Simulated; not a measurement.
The numbers below are computed, except where a source is named.
Cn I, 112 electrons, occupied as [Rn] 5f12 6d10 7s2 7p2 (a chosen configuration; the ground configuration is not known).

Code: a radial shooting solver on a logarithmic mesh with Libxc functionals. Model: Dirac Kohn-Sham, PBE, spin-unpolarised, spherical densities, point nucleus; open shells fill j = l - 1/2 first.

Energy parts (hartree):
| part | energy |
|---|---|
| total | -47518.9746 |
| kinetic | 69636.1441 |
| electron-nucleus | -133283.3259 |
| Hartree | 16833.3281 |
| exchange-correlation | -705.1210 |

Orbitals (lengths in bohr, moments of r in powers of bohr; r(max) is where P^2 peaks; r(90%) holds 90 % of the orbital's charge):
[
 {"orbital": "1s1/2", "occ.": "2", "eigenvalue (hartree)": "-7092.088", "<1/r>": "192.6", "r(max)": "0.005187", "<r^4>": "6.072e-08", "r(90%)": "0.0186", "small-component weight": "2.09e-01"},
 {"orbital": "2s1/2", "occ.": "2", "eigenvalue (hartree)": "-1441.957", "<1/r>": "51.46", "r(max)": "0.03435", "<r^4>": "7.293e-06", "r(90%)": "0.0647", "small-component weight": "5.16e-02"},
 {"orbital": "2p1/2", "occ.": "2", "eigenvalue (hartree)": "-1395.865", "<1/r>": "51.00", "r(max)": "0.02249", "<r^4>": "3.861e-06", "r(90%)": "0.0548", "small-component weight": "5.17e-02"},
 {"orbital": "2p3/2", "occ.": "4", "eigenvalue (hartree)": "-995.0175", "<1/r>": "28.75", "r(max)": "0.03458", "<r^4>": "0.00001174", "r(90%)": "0.0728", "small-component weight": "3.88e-02"},
 {"orbital": "3s1/2", "occ.": "2", "eigenvalue (hartree)": "-386.3722", "<1/r>": "17.86", "r(max)": "0.09920", "<r^4>": "0.0002647", "r(90%)": "0.158", "small-component weight": "1.81e-02"},
 {"orbital": "3p1/2", "occ.": "2", "eigenvalue (hartree)": "-366.1331", "<1/r>": "17.64", "r(max)": "0.09053", "<r^4>": "0.0002161", "r(90%)": "0.151", "small-component weight": "1.80e-02"},
 {"orbital": "3p3/2", "occ.": "4", "eigenvalue (hartree)": "-269.1795", "<1/r>": "11.71", "r(max)": "0.1139", "<r^4>": "0.0004812", "r(90%)": "0.184", "small-component weight": "1.42e-02"},
 {"orbital": "3d3/2", "occ.": "4", "eigenvalue (hartree)": "-241.1067", "<1/r>": "11.61", "r(max)": "0.08613", "<r^4>": "0.0002894", "r(90%)": "0.163", "small-component weight": "1.41e-02"},
 {"orbital": "3d5/2", "occ.": "6", "eigenvalue (hartree)": "-224.6705", "<1/r>": "10.75", "r(max)": "0.09181", "<r^4>": "0.0003536", "r(90%)": "0.171", "small-component weight": "1.33e-02"},
 {"orbital": "4s1/2", "occ.": "2", "eigenvalue (hartree)": "-110.7287", "<1/r>": "7.543", "r(max)": "0.2200", "<r^4>": "0.004987", "r(90%)": "0.327", "small-component weight": "7.03e-03"},
 {"orbital": "4p1/2", "occ.": "2", "eigenvalue (hartree)": "-101.2670", "<1/r>": "7.386", "r(max)": "0.2150", "<r^4>": "0.004857", "r(90%)": "0.326", "small-component weight": "6.91e-03"},
 {"orbital": "4p3/2", "occ.": "4", "eigenvalue (hartree)": "-73.65143", "<1/r>": "5.376", "r(max)": "0.2578", "<r^4>": "0.009655", "r(90%)": "0.387", "small-component weight": "5.44e-03"},
 {"orbital": "4d3/2", "occ.": "4", "eigenvalue (hartree)": "-60.01496", "<1/r>": "5.208", "r(max)": "0.2438", "<r^4>": "0.009141", "r(90%)": "0.383", "small-component weight": "5.21e-03"},
 {"orbital": "4d5/2", "occ.": "6", "eigenvalue (hartree)": "-55.58989", "<1/r>": "4.900", "r(max)": "0.2547", "<r^4>": "0.01076", "r(90%)": "0.399", "small-component weight": "4.91e-03"},
 {"orbital": "4f5/2", "occ.": "6", "eigenvalue (hartree)": "-37.70383", "<1/r>": "4.687", "r(max)": "0.2082", "<r^4>": "0.008803", "r(90%)": "0.381", "small-component weight": "4.55e-03"},
 {"orbital": "4f7/2", "occ.": "8", "eigenvalue (hartree)": "-36.40231", "<1/r>": "4.573", "r(max)": "0.2128", "<r^4>": "0.009496", "r(90%)": "0.388", "small-component weight": "4.43e-03"},
 {"orbital": "5s1/2", "occ.": "2", "eigenvalue (hartree)": "-29.16953", "<1/r>": "3.469", "r(max)": "0.4385", "<r^4>": "0.07209", "r(90%)": "0.635", "small-component weight": "2.66e-03"},
 {"orbital": "5p1/2", "occ.": "2", "eigenvalue (hartree)": "-25.03457", "<1/r>": "3.339", "r(max)": "0.4437", "<r^4>": "0.07948", "r(90%)": "0.652", "small-component weight": "2.54e-03"},
 {"orbital": "5p3/2", "occ.": "4", "eigenvalue (hartree)": "-17.10208", "<1/r>": "2.566", "r(max)": "0.5238", "<r^4>": "0.1556", "r(90%)": "0.770", "small-component weight": "1.95e-03"},
 {"orbital": "5d3/2", "occ.": "4", "eigenvalue (hartree)": "-11.37336", "<1/r>": "2.368", "r(max)": "0.5409", "<r^4>": "0.2040", "r(90%)": "0.827", "small-component weight": "1.71e-03"},
 {"orbital": "5d5/2", "occ.": "6", "eigenvalue (hartree)": "-10.24919", "<1/r>": "2.242", "r(max)": "0.5631", "<r^4>": "0.2414", "r(90%)": "0.862", "small-component weight": "1.60e-03"},
 {"orbital": "6s1/2", "occ.": "2", "eigenvalue (hartree)": "-5.55159", "<1/r>": "1.562", "r(max)": "0.8625", "<r^4>": "1.189", "r(90%)": "1.28", "small-component weight": "8.23e-04"},
 {"orbital": "6p1/2", "occ.": "2", "eigenvalue (hartree)": "-4.05329", "<1/r>": "1.444", "r(max)": "0.9060", "<r^4>": "1.582", "r(90%)": "1.37", "small-component weight": "7.24e-04"},
 {"orbital": "5f5/2", "occ.": "6", "eigenvalue (hartree)": "-3.46935", "<1/r>": "1.888", "r(max)": "0.6030", "<r^4>": "0.4898", "r(90%)": "1.03", "small-component weight": "1.18e-03"},
 {"orbital": "5f7/2", "occ.": "6", "eigenvalue (hartree)": "-3.22624", "<1/r>": "1.841", "r(max)": "0.6149", "<r^4>": "0.5369", "r(90%)": "1.05", "small-component weight": "1.14e-03"},
 {"orbital": "6p3/2", "occ.": "4", "eigenvalue (hartree)": "-2.30650", "<1/r>": "1.109", "r(max)": "1.092", "<r^4>": "3.658", "r(90%)": "1.70", "small-component weight": "4.91e-04"},
 {"orbital": "6d3/2", "occ.": "4", "eigenvalue (hartree)": "-0.62986", "<1/r>": "0.8578", "r(max)": "1.286", "<r^4>": "11.75", "r(90%)": "2.26", "small-component weight": "3.00e-04"},
 {"orbital": "6d5/2", "occ.": "6", "eigenvalue (hartree)": "-0.48253", "<1/r>": "0.7941", "r(max)": "1.359", "<r^4>": "16.37", "r(90%)": "2.45", "small-component weight": "2.60e-04"},
 {"orbital": "7s1/2", "occ.": "2", "eigenvalue (hartree)": "-0.47188", "<1/r>": "0.5742", "r(max)": "1.951", "<r^4>": "51.70", "r(90%)": "3.29", "small-component weight": "1.33e-04"},
 {"orbital": "7p1/2", "occ.": "2", "eigenvalue (hartree)": "-0.17431", "<1/r>": "0.4449", "r(max)": "2.318", "<r^4>": "167.7", "r(90%)": "4.41", "small-component weight": "7.73e-05"},
 {"orbital": "7p3/2", "occ.": "0", "eigenvalue (hartree)": "-0.05462", "<1/r>": "0.2882", "r(max)": "3.298", "<r^4>": "1021", "r(90%)": "6.93", "small-component weight": "2.95e-05"}
]

The highest occupied level is 7p1/2 at -4.743 eV. The density falls to 0.001 e/bohr^3 at r = 4.52 bohr. Summed over all electrons, <r^2> = 86.23 bohr^2, which gives a Langevin (diamagnetic) susceptibility term of -68.3 x 10^-6 cm^3/mol.

Cost: the calculation behind this took 0.23 s of wall time on one thread (processor not recorded).
